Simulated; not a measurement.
The numbers below are computed, except where a source is named.
All-electron atom: neutral lanthanum in [Xe] 5d1 6s2.

Level of theory: scalar-relativistic Kohn-Sham, PW91, spin-polarised, spherical densities, finite nucleus; open shells are filled with parallel spins first (spin-orbit coupling, left out, can overturn this in heavy ions); Fermi nuclear charge, rms radius 4.855 fm (a radial shooting solver on a logarithmic mesh with Libxc functionals).

Energy parts (hartree):
part                       energy
total                  -8494.0139
kinetic                 8983.8458
electron-nucleus      -20554.0078
Hartree                 3280.3441
exchange-correlation    -204.1960

Orbitals (lengths in bohr, moments of r in powers of bohr):
| orbital | occ. | eigenvalue (hartree) | <1/r> | <r^2> |
|---|---|---|---|---|
| 1s up | 1 | -1424.127 | 62.01 | 0.0008538 |
| 1s down | 1 | -1424.127 | 62.01 | 0.0008538 |
| 2s up | 1 | -226.7155 | 14.28 | 0.01362 |
| 2s down | 1 | -226.7145 | 14.28 | 0.01362 |
| 2p up | 3 | -203.2210 | 13.55 | 0.01084 |
| 2p down | 3 | -203.2203 | 13.55 | 0.01084 |
| 3s up | 1 | -48.49010 | 5.170 | 0.09293 |
| 3s down | 1 | -48.48965 | 5.170 | 0.09293 |
| 3p up | 3 | -40.98631 | 4.901 | 0.09296 |
| 3p down | 3 | -40.98581 | 4.901 | 0.09296 |
| 3d up | 5 | -30.19739 | 4.647 | 0.07971 |
| 3d down | 5 | -30.19660 | 4.647 | 0.07971 |
| 4s up | 1 | -9.79101 | 2.151 | 0.4827 |
| 4s down | 1 | -9.78953 | 2.151 | 0.4827 |
| 4p up | 3 | -7.35030 | 1.984 | 0.5459 |
| 4p down | 3 | -7.34896 | 1.984 | 0.5460 |
| 4d up | 5 | -3.81775 | 1.724 | 0.6833 |
| 4d down | 5 | -3.81638 | 1.724 | 0.6830 |
| 5s up | 1 | -1.43638 | 0.8488 | 2.728 |
| 5s down | 1 | -1.42567 | 0.8519 | 2.711 |
| 5p up | 3 | -0.83058 | 0.7235 | 3.701 |
| 5p down | 3 | -0.81590 | 0.7271 | 3.673 |
| 5d up | 1 | -0.12283 | 0.4433 | 10.61 |
| 5d down | 0 | -0.10484 | 0.4375 | 11.20 |
| 6s up | 1 | -0.14182 | 0.2883 | 21.60 |
| 6s down | 1 | -0.12992 | 0.2810 | 22.67 |

The highest occupied level is 5d up at -3.342 eV. The spin density at the nucleus is -0.156 e/bohr^3 (1s 0.004, 2s -0.082, 3s -0.011, 4s 0.126, 5s -1.419, 6s 1.227). For comparison, the ionisation energy in NIST's Atomic Spectra Database is 5.577 eV (measured). In exact Kohn-Sham theory the highest level is minus the ionisation energy, but local and semilocal functionals leave it too shallow, through self-interaction and a potential that decays too fast; potentials with the right tail come closer. Summed over all electrons, <r^2> = 95.15 bohr^2, which gives a Langevin (diamagnetic) susceptibility term of -75.4 x 10^-6 cm^3/mol.

The calculation behind this needed 0.26 s of wall time on one thread (processor not recorded).
